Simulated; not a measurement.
Polarisability of neutral protactinium, [Rn] 5f2 6d1 7s2, at imaginary frequency. All-electron calculation, scalar-relativistic Kohn-Sham, PBE, spin-polarised, spherical densities, finite nucleus; open shells are filled with parallel spins first (spin-orbit coupling, left out, can overturn this in heavy ions); Fermi nuclear charge, rms radius 5.6995 fm. Program: a radial shooting solver on a logarithmic mesh with Libxc functionals. Response by self-consistent Sternheimer equations with the Hartree and adiabatic LDA kernel, the relativistic mass of each level held fixed and spin-orbit coupling left out.

w (hartree)  alpha1(iw) (bohr^3)
0.00266                    160.2
0.0143                     157.8
0.0360                     146.7
0.0697                     122.7
0.118                      90.30
0.186                      59.89
0.280                      37.82
0.413                      23.76
0.605                      15.03
0.892                      9.385
1.35                       5.562
2.12                       3.005
3.59                       1.413
6.94                      0.5147
17.5                      0.1147

Static values: alpha1 = 160.3 bohr^3 (23.76 angstrom^3; uncoupled 403.3). C6 = 2768, triple-dipole C9 = 307900 atomic units. One-pole (London) frequency 4 C6 / (3 alpha1^2) = 0.144 hartree, against 0.099 for minus the highest occupied eigenvalue. Recommended static value: 154 bohr^3 (Schwerdtfeger and Nagle, 2023 table).

The calculation behind this took 2.4 s of wall time on one thread (processor not recorded).
